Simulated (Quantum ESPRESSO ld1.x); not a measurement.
The numbers below are computed, except where a source is named.
Ionisation ladder of neptunium, from Np22+ to Np43+. Each ion is in the ground configuration listed by NIST, and IE = E(next ion) - E(this ion). Code: ld1.x of Quantum ESPRESSO 7.5. Model: Dirac Kohn-Sham, LDA (Slater exchange, Perdew-Zunger correlation), spin-unpolarised, spherical densities, point nucleus; open shells are shared between the two j in proportion to 2j + 1.

species           configuration  E (hartree)  IE, Delta-SCF (eV)  IE, NIST (eV)    kind  error (eV)
Np22+             [Xe] 4f14 5d3    -28689.76              560.22            565  theory        -4.8
Np23+             [Xe] 4f14 5d2    -28669.17              590.36            596  theory        -5.6
Np24+             [Xe] 4f14 5d1    -28647.48              620.86            626  theory        -5.1
Np25+                 [Xe] 4f14    -28624.66              788.86            770  theory       +18.9
Np26+    [Kr] 4d10 4f14 5s2 5p5    -28595.67              822.87            810  theory       +12.9
Np27+    [Kr] 4d10 4f14 5s2 5p4    -28565.43              857.14            850  theory        +7.1
Np28+    [Kr] 4d10 4f14 5s2 5p3    -28533.93              891.66            880  theory       +11.7
Np29+    [Kr] 4d10 4f14 5s2 5p2    -28501.17              926.38            980  theory       -53.6
Np30+    [Kr] 4d10 4f14 5s2 5p1    -28467.12              961.22           1020  theory       -58.8
Np31+        [Kr] 4d10 4f14 5s2    -28431.80              1120.6           1130  theory        -9.4
Np32+        [Kr] 4d10 4f14 5s1    -28390.61              1158.4           1170  theory       -11.6
Np33+            [Kr] 4d10 4f14    -28348.04              1367.2           1280  theory       +87.2
Np34+            [Kr] 4d10 4f13    -28297.80              1432.5           1360  theory       +72.5
Np35+            [Kr] 4d10 4f12    -28245.16              1498.9           1430  theory       +68.9
Np36+            [Kr] 4d10 4f11    -28190.07              1566.4           1510  theory       +56.4
Np37+            [Kr] 4d10 4f10    -28132.51              1634.9           1590  theory       +44.9
Np38+             [Kr] 4d10 4f9    -28072.43              1704.6           1670  theory       +34.6
Np39+             [Kr] 4d10 4f8    -28009.78              1775.3           1740  theory       +35.3
Np40+             [Kr] 4d10 4f7    -27944.54              1847.0           1820  theory       +27.0
Np41+             [Kr] 4d10 4f6    -27876.67              1919.8           1910  theory        +9.8
Np42+             [Kr] 4d10 4f5    -27806.12              1993.6           1990  theory        +3.6
Np43+             [Kr] 4d10 4f4    -27732.85              2068.4           2070  theory        -1.6

Reference values: NIST Atomic Spectra Database (exp. = measured, semi-emp. = semi-empirical, theory = theoretical value adopted there). The ionisation energy per charge of the ion left behind rises most, in proportion, at Np25+ ([Xe] 4f14), from 24.834 to 30.341 eV. Spin polarisation and multiplet splitting are left out, so open shells lie too high by an amount that depends on their filling. Sharing an open shell by 2j + 1 raises it above the true ground level by a part of the spin-orbit splitting, which enters the differences from NIST.

Beside tabulated values, note that spin-unpolarised runs miss the spin-polarisation part of the exchange energy of open shells.

Run times: 23 timed runs behind this took 0.79 to 1.6 s of wall time each (median 1.2 s), on one thread (processor not recorded).
